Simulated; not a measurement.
The numbers below are computed, except where a source is named.
Cn, 112 electrons, occupied as [Rn] 5f14 6d10 7s2 (a chosen configuration; the ground configuration is not known).

Level of theory: Dirac Kohn-Sham, SOGGA, spin-unpolarised, spherical densities, finite nucleus; Fermi nuclear charge, rms radius 6.07 fm (estimated from 0.836 A^(1/3) + 0.57 fm) (a radial shooting solver on a logarithmic mesh with Libxc functionals).

Energy parts (eV):
part                       energy
total                 -1288306.24
kinetic                1838058.93
electron-nucleus      -3567562.16
Hartree                 460015.13
exchange-correlation    -18818.14

Orbitals (lengths in bohr, moments of r in powers of bohr; <r^-3> diverges for s and p1/2):
\begin{tabular}{lrrrrr}
orbital & occ. & eigenvalue (eV) & <r^-3> & <r^2> & <r> \\ \hline
1s1/2 & 2 & -191276.1 & - & 0.0001411 & 0.009829 \\
2s1/2 & 2 & -38850.88 & - & 0.002002 & 0.04029 \\
2p1/2 & 2 & -37893.88 & - & 0.001286 & 0.03122 \\
2p3/2 & 4 & -27059.01 & 74090 & 0.002433 & 0.04461 \\
3s1/2 & 2 & -10398.25 & - & 0.01325 & 0.1068 \\
3p1/2 & 2 & -9918.916 & - & 0.01154 & 0.09863 \\
3p3/2 & 4 & -7301.108 & 20140 & 0.01751 & 0.1225 \\
3d3/2 & 4 & -6537.447 & 3650 & 0.01281 & 0.1044 \\
3d5/2 & 6 & -6089.859 & 2428 & 0.01432 & 0.1109 \\
4s1/2 & 2 & -2961.345 & - & 0.05961 & 0.2293 \\
4p1/2 & 2 & -2724.788 & - & 0.05771 & 0.2246 \\
4p3/2 & 4 & -1979.580 & 5902 & 0.08179 & 0.2682 \\
4d3/2 & 4 & -1608.604 & 1047 & 0.07762 & 0.2595 \\
4d5/2 & 6 & -1488.193 & 670.7 & 0.08446 & 0.2711 \\
4f5/2 & 6 & -1001.184 & 182.5 & 0.07234 & 0.2504 \\
4f7/2 & 8 & -965.7826 & 165.2 & 0.07534 & 0.2558 \\
5s1/2 & 2 & -762.3229 & - & 0.2307 & 0.4539 \\
5p1/2 & 2 & -656.2468 & - & 0.2390 & 0.4609 \\
5p3/2 & 4 & -442.9933 & 1681 & 0.3356 & 0.5467 \\
5d3/2 & 4 & -287.7848 & 269.1 & 0.3791 & 0.5783 \\
5d5/2 & 6 & -257.6005 & 168.6 & 0.4134 & 0.6041 \\
5f5/2 & 6 & -74.9626 & 33.74 & 0.5754 & 0.7032 \\
5f7/2 & 8 & -68.6447 & 29.96 & 0.6040 & 0.7203 \\
6s1/2 & 2 & -134.3853 & - & 0.9655 & 0.9308 \\
6p1/2 & 2 & -96.2783 & - & 1.106 & 0.9938 \\
6p3/2 & 4 & -52.4057 & 320.0 & 1.704 & 1.232 \\
6d3/2 & 4 & -10.1002 & 30.16 & 3.236 & 1.665 \\
6d5/2 & 6 & -6.9183 & 16.89 & 3.930 & 1.825 \\
7s1/2 & 2 & -9.2703 & - & 6.860 & 2.456 \\
7p1/2 & 0 & -2.6112 & - & 13.02 & 3.320 \\
\end{tabular}

The highest occupied level is 6d5/2 at -6.918 eV. The density falls to 0.001 e/bohr^3 at r = 4.30 bohr. Summed over all electrons, <r^2> = 78.45 bohr^2, which gives a Langevin (diamagnetic) susceptibility term of -62.1 x 10^-6 cm^3/mol.

Timing: the run behind this took 0.31 s (wall time) on one thread (processor not recorded).
